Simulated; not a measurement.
Reaction (formal exchange of groups at a C–C bond): `CC[O][Al]([F])[F]` + `C=CCCC` → `C=CCCCC` + `C[O][Al]([F])[F]`

Isolated molecules relaxed with PBE0-D4/def2-TZVP; ΔE leaves out vibrations. CCSD(T)/CBS is the MP2 limit (def2-TZVPP, def2-QZVPP) plus CCSD(T) − MP2 in def2-TZVPP, frozen cores. DFT in def2-TZVPP. One conformer a species, not always the lowest.

`CC[O][Al]([F])[F]`:

Z-matrix (Å, degrees):
```
C
C 1 1.512
H 1 1.094 2 111.0
H 1 1.093 2 110.6 3 -120.6
H 1 1.093 2 110.5 3 119.8
O 2 1.406 1 112.6 3 61.4
H 2 1.095 1 110.1 3 -178.7
H 2 1.097 1 110.0 3 -61.0
Al 6 1.662 2 138.0 1 -44.8
F 9 1.635 6 119.3 2 175.6
F 9 1.640 6 123.0 2 -5.0
```

`C=CCCC`:

Z-matrix (Å, degrees):
```
C
C 1 1.491
C 1 1.526 2 112.9
H 1 1.095 2 109.7 3 -122.7
H 1 1.098 2 109.3 3 120.8
C 2 1.326 1 125.2 3 119.3
H 2 1.089 1 115.9 3 -59.7
C 3 1.518 1 112.7 2 178.0
H 3 1.095 1 108.9 2 -59.6
H 3 1.096 1 109.2 2 55.8
H 6 1.084 2 121.7 1 -179.4
H 6 1.086 2 121.3 1 0.8
H 8 1.092 3 111.5 1 179.8
H 8 1.094 3 111.1 1 59.7
H 8 1.094 3 111.1 1 -60.0
```

`C=CCCCC`:

Z-matrix (Å, degrees):
```
C
C 1 1.492
C 1 1.530 2 112.8
H 1 1.094 2 109.6 3 -123.7
H 1 1.097 2 109.0 3 120.3
C 2 1.326 1 125.4 3 121.9
H 2 1.090 1 115.8 3 -57.4
C 3 1.523 1 114.5 2 -61.1
H 3 1.096 1 108.7 2 176.3
H 3 1.096 1 108.7 2 61.1
H 6 1.086 2 121.3 1 0.4
H 6 1.084 2 121.7 1 -179.9
C 8 1.520 3 113.9 1 -62.6
H 8 1.095 3 109.3 1 60.0
H 8 1.095 3 108.5 1 175.5
H 13 1.094 8 111.2 3 -55.8
H 13 1.092 8 111.7 3 64.5
H 13 1.092 8 111.2 3 -175.7
```

`C[O][Al]([F])[F]`:

```xyz
8

C    -0.912   -0.248    0.885
O    -0.125    0.590    0.083
Al    1.076    0.406   -1.050
F     1.729    1.726   -1.756
F     1.635   -1.070   -1.493
H    -0.684   -1.308    0.732
H    -1.970   -0.087    0.659
H    -0.749   -0.009    1.940
```

(1) Is it downhill or uphill in electronic energy at CCSD(T)/CBS, and by how much? (An estimate is asked.)

(2) What do these levels give: r2SCAN, HF/def2-TZVPP, CCSD/def2-TZVPP, MP2/def2-QZVPP, SCS-MP2/def2-QZVPP, MP2/CBS(def2)? (An estimate is asked.)

Largest T1 diagnostic among the species: 0.012.

## Answers

(1) Computed: Uphill: ΔE = +14.2 kJ/mol.

(2) The program gave: r2SCAN 18.3, HF/def2-TZVPP 20.0, CCSD/def2-TZVPP 14.2, MP2/def2-QZVPP 12.1, SCS-MP2/def2-QZVPP 13.1, MP2/CBS(def2) 12.4 kJ/mol.

In def2-TZVPP, CCSD(T) changes the Hartree–Fock value by −6.4 kJ/mol (the triples alone add −0.6 kJ/mol) and MP2 changes it by −8.2 kJ/mol. The D4 term adds −4.1 kJ/mol with B3LYP and −2.6 kJ/mol with PBE0; it sums over pairs of atoms, weighted by their polarisabilities, and B3LYP, whose exchange is more repulsive, gets the larger term.

B3LYP here is the variant with VWN-RPA as its local correlation; programs differ in this.

Wall times of runs on species here (8 to 18 atoms): PBE0-D4/def2-TZVPP single point (4 runs), 2.5 to 15 s each on 2 to 4 threads, plus one NVIDIA H100 GPU for one of the runs; MP2/def2-QZVPP single point (4 runs), 6.5 to 20 s each on 2 to 4 threads, plus one NVIDIA H100 GPU for 2 of the runs; PBE0-D4/def2-TZVP relaxation (4 runs), 27 to 59 s each on 2 to 4 threads, plus one NVIDIA H100 GPU for 2 of the runs; CCSD(T)/def2-TZVPP single point (4 runs), 6 s to 3.5 min each on 2 to 4 threads, plus one NVIDIA H100 GPU for 2 of the runs; PBE0-D4/def2-TZVP vibrational analysis (2 runs), 1.7 to 2.4 min each on 2 to 4 threads. They ran on AMD EPYC 7R13 or Arm Neoverse V2 (where recorded). Some hosts and some GPUs were shared, so the times are rough. The program was a development build.
